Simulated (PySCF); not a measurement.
Species: C5H12Se.
Numbering: `[CH3:1][CH2:2][C:3]([CH3:4])([CH3:5])[SeH:6]` (hydrogens: H7, H8, H9 on C1; H10, H11 on C2; H12, H13, H14 on C4; H15, H16, H17 on C5; H18 on Se6)

Geometry (GFN2-xTB, Å), atoms numbered from 1 in this order:
```xyz
18
C5H12Se angstrom
C      1.974    0.286    0.610
C      0.956   -0.396   -0.295
C     -0.487    0.083   -0.129
C     -1.407   -0.706   -1.051
C     -0.976    0.005    1.309
Se    -0.616    2.040   -0.658
H      2.979   -0.020    0.330
H      1.907    1.368    0.510
H      1.815    0.021    1.651
H      1.250   -0.247   -1.339
H      0.969   -1.473   -0.104
H     -1.421   -1.753   -0.751
H     -1.064   -0.651   -2.084
H     -2.424   -0.322   -1.004
H     -2.026    0.293    1.366
H     -0.405    0.670    1.956
H     -0.878   -1.013    1.682
H     -0.154    1.820   -2.011
```

A PySCF run (density fitting, gas phase, GFN2-xTB geometry) gave HOMO -8.23 eV, LUMO 1.59 eV, dipole 1.79 D and E = -2598.890 Eh.

Question: Which of these levels was it?
A. LDA/6-31G
B. PBE0/pcSseg-1
C. PBE0/def2-SVPD
D. PBE0/ANO-RCC-VDZP
E. wB97X-D/def2-SVPD

Answer: E. It is wB97X-D/def2-SVPD. All candidates on this geometry:

```json
{"level and settings": "LDA/6-31G", "kind": "LDA", "basis functions": "96", "SCF cycles": "12", "E (Eh)": "-2593.5863", "HOMO (eV)": "-5.15", "LUMO (eV)": "-0.68", "dipole (D)": "2.08"}
{"level and settings": "PBE0/def2-SVPD, damping 0.1 at the start, DIIS from the seventh cycle", "kind": "global hybrid", "basis functions": "237", "SCF cycles": "14", "E (Eh)": "-2598.3641", "HOMO (eV)": "-6.39", "LUMO (eV)": "-0.05", "dipole (D)": "1.76"}
{"level and settings": "PBE0/ANO-RCC-VDZP, fitting basis def2-qzvpp-jkfit", "kind": "global hybrid", "basis functions": "157", "SCF cycles": "9", "E (Eh)": "-2580.2898", "HOMO (eV)": "-6.41", "LUMO (eV)": "-0.02", "dipole (D)": "1.90"}
{"level and settings": "PBE0/pcSseg-1", "kind": "global hybrid", "basis functions": "186", "SCF cycles": "12", "E (Eh)": "-2598.5018", "HOMO (eV)": "-6.35", "LUMO (eV)": "0.15", "dipole (D)": "1.69"}
{"level and settings": "wB97X-D/def2-SVPD", "kind": "range-separated hybrid", "basis functions": "237", "SCF cycles": "12", "E (Eh)": "-2598.8897", "HOMO (eV)": "-8.23", "LUMO (eV)": "1.59", "dipole (D)": "1.79"}
```

The nearest other candidate, by the summed differences of HOMO and LUMO, is PBE0/pcSseg-1: its HOMO differs by +1.88 eV and its LUMO by -1.44 eV. wB97X-D ran without the empirical dispersion term, which would shift the total energy alone. Cycle counts include a coarse-grid stage where the run had one. ANO-RCC sets were contracted for a scalar-relativistic Hamiltonian, but ran non-relativistically here.

Wall-clock times with 18 atoms in the input: LDA/6-31G NMR shielding, 19 s; PBE0/pcSseg-1 NMR shielding, 46 s; PBE0/ANO-RCC-VDZP indirect spin-spin coupling, 57 s; TDDFT wB97X-D/def2-SVPD, 65 s; TDDFT PBE0/def2-SVPD, 93 s. They ran on one thread of Intel Xeon Platinum 8488C or Intel Xeon at 2.7 GHz. The times give a sense of scale, and aren't a controlled comparison. The hosts were shared, so the times are rough.
